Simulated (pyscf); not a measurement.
H₃Si–O–GaH–Cl -> Cl–Ga [singlet] + silanol (HO–SiH₃), a 1,1-elimination (singlet surface; Ga–O, Ga–H broken, H–O formed). PySCF, gas phase, ωB97X-D3(BJ)/def2-SVP geometries. Correlated levels are frozen-core, on RHF or UHF. ΔMP2 is the change of the MP2 total energy from the triple- to the quadruple-zeta basis. Energies in kJ/mol from the reactant's lowest structure found, which keeps one small imaginary mode (29i cm⁻¹) and so is not quite a minimum.

Small-basis levels: PySCF, no dispersion term, spherical d functions. 

**Question.** In single points SVWN5/6-31G*+LANL2DZ puts the saddle at 200.9 kJ/mol and the reaction energy at +108.4 kJ/mol. Should these be trusted to within a few kcal/mol? Compare with CCSD(T)/def2-TZVPP + ΔMP2(QZVPP).

**Answer.** CCSD(T)/def2-TZVPP + ΔMP2(QZVPP) gives ΔE‡ = 239.6 kJ/mol and ΔE = +72.9 kJ/mol. SVWN5/6-31G*+LANL2DZ lies 38.7 kJ/mol under it in the barrier and 35.5 kJ/mol over it in the reaction energy, so on this step it does not hold to within 12.6 kJ/mol. CCSD(T)/def2-TZVPP + ΔMP2(QZVPP) has limits of its own. On the product side the descent ends in a bound adduct (not fully relaxed), 34.3 kJ/mol under the separated species and 204.7 kJ/mol under the saddle at ωB97X-D3(BJ)/def2-TZVP. At ωB97X-D3(BJ)/def2-TZVP the barrier from the zero used here is 254.1 kJ/mol. This is the saddle that the search found; another between the same sides may lie lower. The CCSD(T) − MP2 part came from the unnamed code, without density fitting, on the same reference. The frozen core leaves the outer d or s,p core shells of the metals and heavy elements correlated in the MP2 and CC values, and def2-TZVPP describes them poorly, which can shift differences by a few kcal/mol. In the def2 sets elements up to Kr have no core potential.
